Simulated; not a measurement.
Program: an electronic-structure code.

A structure relaxed at PBE0-D4/def2-TZVP, charge 0, multiplicity 1:

```
atom   x (Å)   y (Å)   z (Å)
  B1  -1.452  -0.623   0.034
  N2  -0.179  -0.077   0.004
  C3   0.939  -0.623   0.739
  C4   0.166   1.097  -0.765
  H5  -2.320  -0.104  -0.607
  H6  -1.648  -1.599   0.700
  H7   1.750  -0.910   0.059
  H8   0.621  -1.502   1.297
  H9   1.343   0.115   1.441
 H10   0.950   0.869  -1.496
 H11  -0.712   1.464  -1.294
 H12   0.544   1.894  -0.113
```

Problem. Give its formula and SMILES.

Solution. C2H8BN, `BN(C)C`.

Problem. Point group (tolerance 0.08 Å, 0.16 Å for H)?

Solution. C2v.

Problem. Summarise the bond lengths by kind.

Solution. 1 × B–N 1.385 Å; 2 × B–H 1.198 Å; 2 × C–N 1.445 Å; 6 × C–H 1.088 to 1.096 Å.

Wall-clock times of runs on this molecule (12 atoms): PBE0-D4/def2-TZVP relaxation, 36 s; PBE0-D4/def2-TZVP vibrational analysis, 5 min. They ran on 2 threads (processor not recorded). The program was a development build.
